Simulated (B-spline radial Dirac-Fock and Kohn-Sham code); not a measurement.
**Elastic scattering of 1.08 keV electrons by the free californium atom**

Level of theory: relativistic (Dirac) partial waves in the static field of the Dirac-Fock atom with Furness-McCarthy exchange, without polarisation or absorption potentials; a B-spline atomic structure program.

| θ (°) | dσ/dΩ (Å²/sr) | Sherman function |
| --- | --- | --- |
| 0 | 83.7 | 0.000 |
| 10 | 5.66 | 0.001 |
| 20 | 0.744 | -0.018 |
| 30 | 0.250 | -0.013 |
| 40 | 0.150 | 0.080 |
| 50 | 0.100 | 0.101 |
| 60 | 0.0346 | -0.068 |
| 70 | 0.0227 | -0.318 |
| 80 | 0.0627 | 0.010 |
| 90 | 0.0677 | 0.139 |
| 100 | 0.0203 | 0.360 |
| 110 | 0.00521 | -0.748 |
| 120 | 0.0593 | -0.216 |
| 130 | 0.0985 | -0.126 |
| 140 | 0.0541 | -0.113 |
| 150 | 0.00261 | -0.474 |
| 160 | 0.0687 | -0.005 |
| 170 | 0.230 | -0.003 |
| 180 | 0.318 | 0.000 |

The total elastic cross section is 3.43 Å², the first transport cross section 0.740 Å² and the second, weighted with (3/2) sin²θ, 0.774 Å². The mean deflection is ⟨1 − cos θ⟩ = 0.216, and 9.2 % of the collisions scatter beyond 90°.

On this grid of angles the cross section has minima near 70°, 110°, 150°, from interference among the few low partial waves with large phase shifts.

Values without a named source are computed, but for edge energies of neutral atoms, which are taken from tables.
